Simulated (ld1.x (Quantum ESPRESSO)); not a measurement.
**Eu: ultrasoft pseudisation with PBE, scalar-relativistic reference atom.**

```json
{"Element": "Eu", "Generator": "ld1.x (Quantum ESPRESSO) 7.5", "Type": "ultrasoft", "Functional": "PBE", "Relativity": "scalar-relativistic", "Frozen core": "[Kr] 4d10 4f7", "Valence charge": "10", "Reference configuration": "5s2 5p6 5d1 6s1 6p0", "Partial waves": "5s (bound): rcut 2.00, rcutus 2.55 bohr; 6s (bound): rcut 2.00, rcutus 2.55 bohr; 5p (bound): rcut 2.25, rcutus 3.10 bohr; 6p (bound, empty): rcut 2.25, rcutus 3.10 bohr; 5d (bound): rcut 3.00, rcutus 3.62 bohr; 5d channel at 2.05 Ry: rcut 3.00, rcutus 3.62 bohr", "Local potential": "all-electron potential smoothed inside 1.90 bohr (lloc = -1)", "Core correction": "none", "Augmentation charge": "PSQ, inside the norm-conserving radii"}
```

All-electron outer shells of the reference configuration (PBE, scalar-relativistic, ld1.x):

| shell | level (eV) | outermost node (bohr) | outermost maximum (bohr) |
| --- | --- | --- | --- |
| 4d | -133.91 | 0.27 | 0.57 |
| 5s | -43.63 | 0.67 | 1.23 |
| 5p | -22.81 | 0.72 | 1.41 |
| 6s | -3.30 | 1.67 | 3.69 |
| 4f | -1.77 | – | 0.60 |
| 6p | -1.08 | 2.04 | 5.18 |
| 5d | -1.07 | 0.82 | 2.24 |

Is the overlap operator S = 1 + Σ q|β⟩⟨β| positive definite (Bessel basis up to 400 Ry)?

No: its lowest eigenvalue is -0.551, in the p channel, so the generalised eigenproblem breaks down once the basis is large enough.

Test run stopped at test 1 of 7 (negative rho).

The ghost test of this file was not conclusive. Its overlap operator is not positive definite in a basis up to 400 Ry (lowest eigenvalue p -0.55), so the file is unfit for use: the generalised eigenproblem breaks down once the basis is large enough, and its test numbers describe a broken file.

Cost: the calculation behind this needed 1.1 s on one thread (processor not recorded).
